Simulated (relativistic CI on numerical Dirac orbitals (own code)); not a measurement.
Fm3+: what numerical and physical settings do to a radial Dirac CI calculation

Reference input:

```
atom Fm  Z=100  charge=3  electrons=97
nucleus A=257  rms_radius_fm=5.8852
hamiltonian dirac-coulomb  breit=on  qed=on  c_scale=1
orbitals kli  potential=per-configuration
slater_scale 1
correlation none
mixing on
grid step=0.0125 r_max=80.9
scf mixing=0.4 start=green max_iterations=150 tolerance=2e-08 node_fill=0.05
configurations
  [Rn] 5f11
  [Rn] 5f10 7s
end
```

Computed lowest total energy -34774.40851 Ha, first excitation 11285.6 cm⁻¹, 26 SCF steps. Runs with settings changed; * marks those that are bad on purpose:

```tsv
Changed	Outcome	Lowest level	ΔE (Ha)	First excitation (cm⁻¹)	SCF steps	Message
iteration limit 30	converged	5f11 4I°_15/2	0	11285.6	26	
Slater scale 1.2, start potential thomas-fermi	converged	5f11 4I°_15/2	-0.0224	12438.2	26	
QED terms off, start potential thomas-fermi	converged	5f11 4I°_15/2	-36.7	11290.3	26	
start potential thomas-fermi	converged	5f11 4I°_15/2	1.31e-09	11285.6	26	
Slater scale 5 *	converged	5f11 4I°_15/2	-0.464	8080.2	26	
end of the grid at 20.23 bohr *	converged	5f11 4I°_15/2	-2.91e-11	11285.6	26
```

With so few configurations and no correlation, terms lie too far apart (by 10 to 50 % near neutrality), their order can be wrong, and levels of other configurations are missing.
